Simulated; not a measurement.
Species: Pa IV. Configuration: [Rn] 5f2.

All-electron calculation, scalar-relativistic Kohn-Sham, PBEsol, spin-polarised, spherical densities, finite nucleus; open shells are filled with parallel spins first (spin-orbit coupling, left out, can overturn this in heavy ions); Fermi nuclear charge, rms radius 5.6995 fm. Program: a radial shooting solver on a logarithmic mesh with Libxc functionals.

Energy parts (hartree):
part                       energy
total                 -27182.5968
kinetic                31782.6132
electron-nucleus      -68581.5801
Hartree                10071.6545
exchange-correlation    -455.2844

Orbitals (lengths in bohr, moments of r in powers of bohr; r(max) is where P^2 peaks; r(90%) holds 90 % of the orbital's charge):
| orbital | occ. | eigenvalue (hartree) | r(90%) | <r^2> | <r^4> | r(max) |
|---|---|---|---|---|---|---|
| 1s down | 1 | -4148.059 | 0.0257 | 0.0002703 | 2.079e-07 | 0.008293 |
| 1s up | 1 | -4148.059 | 0.0257 | 0.0002703 | 2.079e-07 | 0.008293 |
| 2s up | 1 | -773.1188 | 0.0910 | 0.004043 | 0.00002862 | 0.04915 |
| 2s down | 1 | -773.1187 | 0.0910 | 0.004043 | 0.00002862 | 0.04915 |
| 2p up | 3 | -645.3666 | 0.0885 | 0.003592 | 0.00002574 | 0.04185 |
| 2p down | 3 | -645.3665 | 0.0885 | 0.003592 | 0.00002574 | 0.04185 |
| 3s up | 1 | -195.0625 | 0.221 | 0.02589 | 0.001011 | 0.1390 |
| 3s down | 1 | -195.0567 | 0.221 | 0.02589 | 0.001011 | 0.1390 |
| 3p up | 3 | -159.4762 | 0.231 | 0.02764 | 0.001195 | 0.1414 |
| 3p down | 3 | -159.4702 | 0.231 | 0.02763 | 0.001195 | 0.1414 |
| 3d up | 5 | -127.9497 | 0.217 | 0.02299 | 0.0009213 | 0.1155 |
| 3d down | 5 | -127.9450 | 0.217 | 0.02299 | 0.0009212 | 0.1155 |
| 4s up | 1 | -49.92326 | 0.466 | 0.1199 | 0.02058 | 0.3097 |
| 4s down | 1 | -49.91921 | 0.466 | 0.1199 | 0.02059 | 0.3097 |
| 4p up | 3 | -38.28501 | 0.506 | 0.1396 | 0.02844 | 0.3305 |
| 4p down | 3 | -38.28152 | 0.506 | 0.1396 | 0.02844 | 0.3305 |
| 4d up | 5 | -26.35668 | 0.539 | 0.1527 | 0.03596 | 0.3337 |
| 4d down | 5 | -26.35291 | 0.539 | 0.1527 | 0.03594 | 0.3337 |
| 4f up | 7 | -13.64511 | 0.562 | 0.1539 | 0.04257 | 0.2906 |
| 4f down | 7 | -13.63931 | 0.562 | 0.1539 | 0.04251 | 0.2907 |
| 5s up | 1 | -11.63793 | 0.963 | 0.5204 | 0.3801 | 0.6464 |
| 5s down | 1 | -11.61776 | 0.962 | 0.5195 | 0.3786 | 0.6461 |
| 5p up | 3 | -8.06490 | 1.09 | 0.6626 | 0.6282 | 0.7181 |
| 5p down | 3 | -8.03750 | 1.09 | 0.6609 | 0.6250 | 0.7175 |
| 5d up | 5 | -4.25556 | 1.32 | 0.9356 | 1.328 | 0.8158 |
| 5d down | 5 | -4.21953 | 1.32 | 0.9327 | 1.321 | 0.8146 |
| 6s up | 1 | -2.51370 | 2.13 | 2.511 | 8.956 | 1.382 |
| 6s down | 1 | -2.47151 | 2.13 | 2.525 | 9.073 | 1.383 |
| 6p up | 3 | -1.64381 | 2.60 | 3.695 | 19.81 | 1.643 |
| 6p down | 3 | -1.60910 | 2.61 | 3.736 | 20.29 | 1.647 |
| 5f up | 2 | -0.91124 | 2.37 | 2.644 | 13.91 | 1.109 |
| 5f down | 0 | -0.87130 | 2.40 | 2.710 | 14.85 | 1.107 |

The highest occupied level is 5f up at -24.796 eV. The density falls to 0.001 e/bohr^3 at r = 3.63 bohr. The spin density at the nucleus is -6.64 e/bohr^3 (1s 0.02, 2s -0.45, 3s -3.23, 4s 2.98, 5s -15.92, 6s 9.97).

The run behind this took 0.38 s of wall time on one thread (processor not recorded).
